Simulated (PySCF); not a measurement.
Computed with B3LYP-D3(BJ)/def2-TZVP (PySCF). All species are isolated molecules in the gas phase. One relaxed conformer stands for a flexible species; it need not be the lowest. B3LYP has the VWN-RPA correlation part, as in Gaussian. Delta-SCF ions had no search for a lower state. Excitations are Tamm–Dancoff values on a coarser integration grid. The basis has no diffuse functions, so Rydberg states are missing or too high.

Reference species (SMILES): `CNCO` (C–N–C–O torsion 171°, N–C–O–H torsion -49°) (neutral, multiplicity 1).

```json
{
 "T1 excitation (TDA)": "6.01 eV",
 "HOMO–LUMO gap": "7.43 eV",
 "vertical ionisation energy (Delta-SCF)": "9.17 eV"
}
```

Changed species: `COCN`.

Give the shifts of the T1 excitation (TDA), HOMO–LUMO gap and vertical ionisation energy (Delta-SCF).

the T1 excitation (TDA) increases by 0.24 eV, to 6.25 eV; the HOMO–LUMO gap rises by 0.26 eV, to 7.69 eV; the vertical ionisation energy (Delta-SCF) rises by 0.34 eV, to 9.51 eV.
